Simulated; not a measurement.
The cluster B4C⁺, relaxed as a doublet with UKS PBE0-D4/def2-SVP, starting from the GFN1-xTB geometry. Force threshold 0.02 eV/Å.

The charge 1 doublet is spin-contaminated (final ⟨S²⟩ up to 0.87, 0.75 for a pure state). Another isomer (doublet) lies 0.36 eV lower at PBE0-D4/def2-TZVP; other spin states weren't run for this one.

Start:

```xyz
5

B    -0.7818   -1.0150   -0.1878
B     0.0930    1.2158    0.5087
B     0.7986   -0.9703   -0.4106
B    -1.2090    0.4633   -0.0249
C     1.0992    0.3061    0.1146
```

```
        step  energy (eV)  largest force component (eV/Å)  SCF passes
           1   -3716.4583                           0.616          45
           2   -3716.4943                           0.360          51
           3   -3716.5485                           0.371          52
           4   -3716.6178                           0.912          76
           5   -3716.8283                           2.466          77
           6   -3716.9014                           2.467          62
           7   -3717.2051                           0.700          54
8 (rejected)   -3717.1622                           0.800          50
           9   -3717.2657                           0.530          53
          10   -3717.2788                           0.261          52
          11   -3717.2822                           0.076          48
          12   -3717.2838                           0.019          50
```

Force components are those of the run's own axes.

End:

```xyz
5

B    -0.768   -0.863   -0.257
B     0.064    0.817    0.227
B     0.820   -0.856   -0.217
B    -1.545    0.521    0.106
C     1.428    0.381    0.141
```

Bonds formed: B1–B2, B2–B3 (atoms count from 1).

No frequencies were taken in this run, so the end may be a saddle point.

Hardware: 4 threads of Arm Neoverse V2 on a shared host. Wall time 14 s.
